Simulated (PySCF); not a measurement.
Order these species by their calculated properties.

All species are isolated and taken at one optimised geometry, non-relativistic unless stated. Electronic properties by PySCF.

Dipoles, sizes and rotational constants follow the conformer. The torsions of the flexible species, by atom-mapped SMILES:
- `[BH2-:1]1[O:2][CH:3]=[C:4]([CH:5]2[CH2:6][CH2:7]2)[CH:8]=[O+:9]1`: C3–C4–C5–C6 145°
- `[N:1]#[C:2][SiH2:3][SeH:4]`: H–Se4–Si3–C2 67°
- `[H]/[N:1]=[CH:2]\[SiH2:3][Br:4]`: N1–C2–Si3–Br4 1°
- `[N:1]#[C:2][CH2:3][CH2:4][O:5][GeH3:6]`: C2–C3–C4–O5 179°, C3–C4–O5–Ge6 177°
- `[F:1][C:2]([F:3])([F:4])[C@:5]12[CH2:6][C@H:7]1[CH2:8]2`: F1–C2–C5–C6 20°
- `[H]/[N:9]=[CH:8]\[c:7]1[nH:6][n:5][c:4](/[CH:3]=[N:2]/[CH3:1])[n:10]1`: N2–C3–C4–N5 0°, N6–C7–C8–N9 180°

The conformers of `CS[C@@H]1CBCCC1` and `CCOP1(=O)OCCO1` aren't listed.

Question: Rank by vertical ionisation energy, lowest first (ΔSCF CAM-B3LYP/def2-SVPD at PBE0-D3(BJ)/def2-SVP geometries).
A. `[SiH2]([SeH])C#N`
B. `[SiH3][S][GaH2]`
C. `CS[C@@H]1CBCCC1`
D. `[BH2-]1OC=C(C2CC2)C=[O+]1`
E. `CCOP1(=O)OCCO1`

Answer: C (8.32 eV), D (8.45 eV), B (9.68 eV), A (10.02 eV), E (10.59 eV).

Question: Rank by lowest singlet excitation, highest first (TDDFT CAM-B3LYP/def2-SVPD at PBE0-D3(BJ)/def2-SVP geometries).
A. `[H]/N=C\[SiH2]Br`
B. `[BH2-]1OC=C(C2CC2)C=[O+]1`
C. `CCOP1(=O)OCCO1`
D. `[SiH3][S][GaH2]`

Answer: C (7.80 eV), D (5.16 eV), A (4.41 eV), B (3.35 eV).

Question: Rank by dipole moment, highest first (CAM-B3LYP/def2-SVPD at PBE0-D3(BJ)/def2-SVP geometries).
A. `N#C[SiH2][SeH]`
B. `FC(F)(F)[C@]12C[C@H]1C2`
C. `N#CCC[O][GeH3]`
D. `[BH2-]1OC=C(C2CC2)C=[O+]1`
E. `C(=N/[H])/[SiH2]Br`
F. `[SiH3][S][GaH2]`

Answer: D (5.23 D), C (4.39 D), A (3.24 D), B (2.31 D), E (2.15 D), F (1.26 D).

Question: Rank by lowest triplet excitation (Tamm–Dancoff), highest first (TDA CAM-B3LYP/def2-SVPD at PBE0-D3(BJ)/def2-SVP geometries).
A. `[SiH3][S][GaH2]`
B. `[H]/N=C\[SiH2]Br`
C. `CCOP1(=O)OCCO1`
D. `CS[C@@H]1CBCCC1`
E. `N#CCC[O][GeH3]`
F. `[BH2-]1OC=C(C2CC2)C=[O+]1`

Answer: C (7.47 eV), E (6.30 eV), D (5.11 eV), A (4.47 eV), B (3.55 eV), F (2.12 eV).

Question: Rank by static isotropic polarisability, highest first (CAM-B3LYP/def2-SVPD at PBE0-D3(BJ)/def2-SVP geometries).
A. `N#C[SiH2][SeH]`
B. `N(=C/c1[nH]nc(n1)/C=N/C)/[H]`
C. `CCOP1(=O)OCCO1`
D. `[H]/N=C\[SiH2]Br`
E. `N#CCC[O][GeH3]`
F. `CS[C@@H]1CBCCC1`
G. `FC(F)(F)[C@]12C[C@H]1C2`

Answer: F (103.6 au), B (100.8 au), C (79.8 au), E (74.8 au), A (69.8 au), D (67.1 au), G (56.6 au).

Question: Rank by electronic spatial extent ⟨r²⟩ about the centre of nuclear charge, lowest first (CAM-B3LYP/def2-SVPD at PBE0-D3(BJ)/def2-SVP geometries).
A. `[H]/N=C\[SiH2]Br`
B. `N#C[SiH2][SeH]`
C. `[BH2-]1OC=C(C2CC2)C=[O+]1`
D. `[C@]12(C(F)(F)F)C[C@@H]2C1`
E. `[SiH3][S][GaH2]`
F. `[H]/N=C\c1nc(/C=N/C)n[nH]1`
G. `N#CCC[O][GeH3]`

Answer: A (707 bohr²), E (723 bohr²), B (775 bohr²), D (806 bohr²), C (1296 bohr²), G (1537 bohr²), F (1934 bohr²).

Give the two extremes of that set in Å².

`[H]/N=C\[SiH2]Br`: 198 Å²; `[H]/N=C\c1nc(/C=N/C)n[nH]1`: 542 Å².

Cost: 9 timed runs behind this (TDDFT CAM-B3LYP/def2-SVPD; inputs of 7 to 21 atoms) took 40 s to 8.7 min of wall time each (median 97 s), on one thread of various Arm Neoverse and Intel Xeon processors (where recorded). Some hosts were shared, so the times are rough.
